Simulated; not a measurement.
**Which method gave which barrier?**

Saddle point of CH9NSSi, closed shell (CH₇NSi ([CH3][NH][SiH3]) + H₂S → SiH₄S ([SiH3][SH]) + CH₅N ([CH3][NH2]); bonds formed: Si1–S8, N2–H7; bonds broken: Si1–N2, H7–S8), PBE0-D4/def2-TZVP structure:

Si1  (-0.956, 0.110, 1.078)
N2  (-0.255, 0.370, -0.609)
C3  (0.201, -0.848, -1.292)
H4  (-1.355, 1.387, 1.692)
H5  (-0.170, -0.876, 1.836)
H6  (-2.226, -0.587, 0.677)
H7  (0.625, 0.982, -0.243)
S8  (1.618, 1.544, 1.218)
H9  (-0.878, 0.915, -1.199)
H10  (-0.610, -1.570, -1.391)
H11  (1.004, -1.287, -0.699)
H12  (0.592, -0.601, -2.279)
H13  (2.412, 0.460, 1.211)
(Å)

Basis: def2-TZVPP, with def2-QZVPP for the basis limit; cores frozen in the correlated methods. Extrapolation: Hartree–Fock as exp(−7.88 √X), correlation as X^−2.97. Four methods, as single points on the PBE0-D4 structures, gave these electronic barriers from the start structure: 8.00, 14.66, 18.88, 27.06 kcal/mol.

Q: The methods were, in alphabetical order, CCSD(T), HF, PBE0-D4, SPW92. Which gave which? (A judgement: the text doesn't fix the answer.)

A: Computed: SPW92 8.00; PBE0-D4 14.66; CCSD(T) 18.88; HF 27.06 kcal/mol. For comparison, CCSD(T) at an estimated basis limit (MP2 extrapolated from triple and quadruple zeta, plus CCSD(T) − MP2 in triple zeta) gives 17.35 kcal/mol.

No T1 diagnostic of these runs exceeds 0.011.

Labels in which every atom is bracketed show which atoms are joined, not bond orders.

For scale, one of the runs: CCSD(T)/def2-TZVPP, 272 basis functions, launched by `dft run in.yaml --threads 8 --pin off --events-out ev --progress --plain --max-ram 19148MiB`. Hardware: 8 CPU threads of an Intel Xeon 6975P-C, shared host. Wall time 22 s; peak host memory 7.5 GiB.
